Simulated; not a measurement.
The numbers below are computed, except where a source is named.
Removal energies from the roentgenium ion Rg27+, [Hg] 5f(5/2: 4, 7/2: 0), by Delta-SCF beside the eigenvalue of the level emptied. Level of theory: Dirac Kohn-Sham, relativistic LDA (MacDonald-Vosko exchange, VWN5 correlation), spin-unpolarised, spherical densities, finite nucleus; Fermi nuclear charge, rms radius of each element as measured or else 0.836 A^(1/3) + 0.57 fm (a radial shooting solver on a logarithmic mesh with Libxc functionals). Sub-shells are occupied by j as written (lower j first in brackets).

removed from                                  final configuration  Delta-SCF (eV)  -eigenvalue (eV)
6s1/2                       [Xe] 4f14 5d10 5f(5/2: 4, 7/2: 0) 6s1          726.63            712.69
5f5/2                                     [Hg] 5f(5/2: 3, 7/2: 0)          727.32            709.05
5d5/2         [Xe] 4f14 5d(3/2: 4, 5/2: 5) 5f(5/2: 4, 7/2: 0) 6s2          919.31            900.10
5d3/2         [Xe] 4f14 5d(3/2: 3, 5/2: 6) 5f(5/2: 4, 7/2: 0) 6s2          952.90            933.14

Run times: 5 timed runs behind this took 0.15 s of wall time each, on one thread (processor not recorded).
